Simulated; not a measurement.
## Two structures, one formula

The two ends of one reaction step of CH$_{7}$GaO$_{2}$, closed shell (PBE0-D4/def2-TZVP).

A:

Ga1  (-0.481, -0.060, 0.422)
C2  (0.593, 1.555, 0.247)
O3  (-2.163, -0.140, -0.164)
O4  (0.017, -1.606, 1.184)
H5  (0.604, -1.115, -2.207)
H6  (0.685, -1.637, -1.677)
H7  (1.544, 1.330, -0.239)
H8  (0.057, 2.297, -0.345)
H9  (0.807, 1.979, 1.230)
H10  (-2.568, -0.995, 0.000)
H11  (0.905, -1.609, 1.547)
(Å)

B:

```xyz
11
angstrom
Ga -0.6104 -1.3265 -0.1683
C 0.9217 1.4860 -0.3638
O -2.1784 -0.5053 -0.3474
O -0.1348 -1.5223 1.5445
H 1.4963 0.9033 -1.0851
H 0.1768 -1.8528 -1.3910
H 1.3361 2.4927 -0.3121
H -0.1205 1.5478 -0.6812
H 0.9850 1.0276 0.6247
H -2.5642 -0.2637 0.4982
H 0.6926 -1.9869 1.6814
```

Program: an electronic-structure code. Basis: def2-TZVPP. Cores are frozen in the correlated methods. Filled d shells of the heavier atoms are correlated. The def2 sets are not built for correlating such inner shells, so the correlated values are less sure here. B3LYP uses VWN-RPA correlation.

Q: Which structure is lower at CCSD(T), and by how much? (An estimate is asked for; the value comes from the calculation.)

A: Computed: B, by 0.349 eV (electronic energy, against the other). By their contacts, A is a complex of CH₅GaO₂ ([CH3][Ga]([OH])[OH]) + H₂ and B is a complex of GaH₃O₂ ([OH][GaH][OH]) + CH₄.

All methods give the same order:

```json
{"method": "SPW92", "E(B) − E(A) (eV)": "-0.377"}
{"method": "PBE-D4", "E(B) − E(A) (eV)": "-0.343"}
{"method": "BLYP-D4", "E(B) − E(A) (eV)": "-0.358"}
{"method": "r2SCAN-D4", "E(B) − E(A) (eV)": "-0.369"}
{"method": "B97M-V", "E(B) − E(A) (eV)": "-0.515"}
{"method": "PBE0-D4", "E(B) − E(A) (eV)": "-0.372"}
{"method": "B3LYP-D4", "E(B) − E(A) (eV)": "-0.388"}
{"method": "r2SCAN0-D4", "E(B) − E(A) (eV)": "-0.384"}
{"method": "BHLYP-D4", "E(B) − E(A) (eV)": "-0.434"}
{"method": "CAM-B3LYP-D4", "E(B) − E(A) (eV)": "-0.414"}
{"method": "wB97X-V", "E(B) − E(A) (eV)": "-0.384"}
{"method": "wB97M-V", "E(B) − E(A) (eV)": "-0.373"}
{"method": "B2PLYP", "E(B) − E(A) (eV)": "-0.371"}
{"method": "PBE-QIDH", "E(B) − E(A) (eV)": "-0.359"}
{"method": "RPA on PBE", "E(B) − E(A) (eV)": "-0.350"}
{"method": "HF", "E(B) − E(A) (eV)": "-0.529"}
{"method": "MP2", "E(B) − E(A) (eV)": "-0.293"}
{"method": "CCSD", "E(B) − E(A) (eV)": "-0.380"}
{"method": "CCSD(T)", "E(B) − E(A) (eV)": "-0.349"}
```

No T1 diagnostic of these runs exceeds 0.014.

Labels in which every atom is bracketed show which atoms are joined, not bond orders.

For scale, one of the runs: CCSD(T)/def2-TZVPP, 239 basis functions, launched by `dft run in.yaml --threads 8 --pin off --events-out ev --progress --plain --max-ram 19148MiB`. Time: 2.4 min of wall clock on 8 CPU threads of an Arm Neoverse N1; the host was shared. Peak host memory: 4.8 GiB.
